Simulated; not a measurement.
V11+, configuration [Ne] 3s2.

All-electron calculation, scalar-relativistic Kohn-Sham, LDA (Slater exchange, Perdew-Wang correlation), spin-polarised, spherical densities, finite nucleus; Fermi nuclear charge, rms radius 3.6002 fm. Program: a radial shooting solver on a logarithmic mesh with Libxc functionals.

Energy parts (hartree):
| part | energy |
|---|---|
| total | -899.08510 |
| kinetic | 907.72347 |
| electron-nucleus | -2008.59583 |
| Hartree | 236.86954 |
| exchange-correlation | -35.08229 |

Orbitals (lengths in bohr, moments of r in powers of bohr):
\begin{tabular}{lrrrr}
orbital & occ. & eigenvalue (hartree) & <r^4> & <1/r> \\ \hline
1s & 2 & -207.4345 & 0.00009109 & 22.80 \\
2s & 2 & -32.26153 & 0.02106 & 4.839 \\
2p & 6 & -28.74434 & 0.01627 & 4.750 \\
3s & 2 & -10.88247 & 0.8193 & 1.776 \\
\end{tabular}

The highest occupied level is 3s at -296.13 eV. For comparison, the ionisation energy in NIST's Atomic Spectra Database is 308.5 eV (semi-empirical). In exact Kohn-Sham theory the highest level is minus the ionisation energy, but local and semilocal functionals leave it too shallow, through self-interaction and a potential that decays too fast; potentials with the right tail come closer. The electron density at the nucleus is 9952 e/bohr^3 (large components only). The density falls to 0.001 e/bohr^3 at r = 1.77 bohr. Summed over all electrons, <r^2> = 2.261 bohr^2, which gives a Langevin (diamagnetic) susceptibility term of -1.79 x 10^-6 cm^3/mol.

The run behind this took 0.11 s of wall time on one thread (processor not recorded).
